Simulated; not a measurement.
Reaction (ligand exchange at the Al–O bond): `[OH][AlH2]` + ethanol → `CC[O][AlH2]` + H₂O

Computed with an electronic-structure code on PBE0-D4/def2-TZVP structures; ΔE is electronic, products minus reactants. CCSD(T)/CBS adds triple-zeta CCSD(T) − MP2 to the extrapolated MP2 energy (def2 sets, frozen cores). This one scheme is used for every species. Each species was taken in one conformer, which may not be the lowest.

`[OH][AlH2]`:

Cartesian coordinates in Å:
```
O -0.890 0.829 0.027
Al 0.210 -0.454 -0.104
H -0.670 1.673 0.419
H 1.689 -0.279 0.439
H -0.339 -1.768 -0.781
```

`CCO`:

Z-matrix (Å, degrees):
```
C
C 1 1.513
H 1 1.092 2 110.6
H 1 1.093 2 110.8 3 120.4
H 1 1.095 2 111.1 3 -120.1
O 2 1.413 1 112.9 3 56.8
H 2 1.099 1 110.2 3 -178.8
H 2 1.093 1 110.3 3 -60.9
H 6 0.961 2 108.2 1 58.8
```

`CC[O][AlH2]`:

Cartesian coordinates in Å:
```
C 0.367 -1.318 0.892
C 0.703 0.062 0.374
O 0.113 0.285 -0.879
Al -1.061 1.359 -1.439
H 0.683 -2.081 0.177
H 0.870 -1.505 1.844
H -0.710 -1.423 1.048
H 1.790 0.160 0.266
H 0.384 0.821 1.102
H -1.698 2.393 -0.420
H -1.441 1.247 -2.966
```

H₂O:

Cartesian coordinates in Å:
```
O -0.232 -0.212 0.230
H 0.710 -0.326 0.086
H -0.478 0.538 -0.316
```

```csv
species,CCSD(T)/CBS(def2) energy (Eh)
`[OH][AlH2]`,-319.03157
`CCO`,-154.88256
`CC[O][AlH2]`,-397.53493
H₂O,-76.37941
```

(1) Work out ΔE.

Largest T1 diagnostic among the species: 0.012.

## Answers

(1) ΔE = (-397.53493) + (-76.37941) − (-319.03157) − (-154.88256) = -0.00021 Eh = -0.01 eV.

Leaving LDA and LC-ωPBE aside and taking each functional with its dispersion term where it has one, the values, not all of them listed here, spread over 0.04 eV, from BHLYP-D4 to B2PLYP. In def2-TZVPP, CCSD(T) changes the Hartree–Fock value by −0.04 eV (the triples alone add −0.01 eV) and MP2 changes it by −0.04 eV. The D4 term adds −0.05 eV with B3LYP and −0.03 eV with PBE0; it sums over pairs of atoms, weighted by their polarisabilities, and B3LYP, whose exchange is more repulsive, gets the larger term.

B3LYP here is the variant with VWN-RPA as its local correlation; programs differ in this.

Wall-clock times of runs on species here (3 to 11 atoms): LC-wPBE/def2-TZVPP single point, 0.86 s; PBE0-D4/def2-TZVPP single point (4 runs), 0.2 to 3.9 s each; BHLYP-D4/def2-TZVPP single point (4 runs), 0.25 to 4.4 s each; PBE0-D4/def2-TZVP relaxation (4 runs), 0.8 to 45 s each; CCSD(T)/def2-TZVPP single point (4 runs), 0.3 s to 2.6 min each; PBE0-D4/def2-TZVP vibrational analysis (4 runs), 0.8 s to 3.3 min each. They ran on 2 threads (processor not recorded). The program was a development build.
